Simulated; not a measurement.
Question: These are the eigenvalues of the occupied orbitals of an atom or ion with whole-number occupations (eV). Calculated with a radial shooting solver on a logarithmic mesh with Libxc functionals: Dirac Kohn-Sham, relativistic LDA (MacDonald-Vosko exchange, VWN5 correlation), spin-unpolarised, spherical densities, finite nucleus; Fermi nuclear charge, rms radius of each element as measured or else 0.836 A^(1/3) + 0.57 fm.

| orbital | eigenvalue |
|---|---|
| 1s1/2 | -106073.5 |
| 2s1/2 | -19692.35 |
| 2p1/2 | -18998.01 |
| 2p3/2 | -15797.67 |
| 3s1/2 | -5012.946 |
| 3p1/2 | -4692.812 |
| 3p3/2 | -3961.093 |
| 3d3/2 | -3440.603 |
| 3d5/2 | -3288.608 |
| 4s1/2 | -1343.681 |
| 4p1/2 | -1200.006 |
| 4p3/2 | -1012.031 |
| 4d3/2 | -779.0269 |
| 4d5/2 | -743.9351 |
| 4f5/2 | -437.0907 |
| 4f7/2 | -428.1963 |
| 5s1/2 | -389.7252 |
| 5p1/2 | -335.0092 |
| 5p3/2 | -291.7824 |
| 5d3/2 | -210.6325 |
| 5d5/2 | -204.0801 |
| 6s1/2 | -156.0218 |

Which element is it, and in what charge state? The configuration may be excited. Open shells, if any, fill j = l - 1/2 first.

Answer: Z = 89, actinium, charge +10: Ac10+ in [Xe] 4f14 5d10 6s1. The list shows which subshells hold electrons but not how many an open one holds; the 1s level, -3898.1 hartree, gives Z - s = 88.3 by -(Z - s)^2/2, which with screening and relativity narrows Z to a few neighbours, and the depths of the outer levels then fix element, charge and occupations together.

Cost: the calculation behind this needed 0.14 s (wall time) on one thread (processor not recorded).
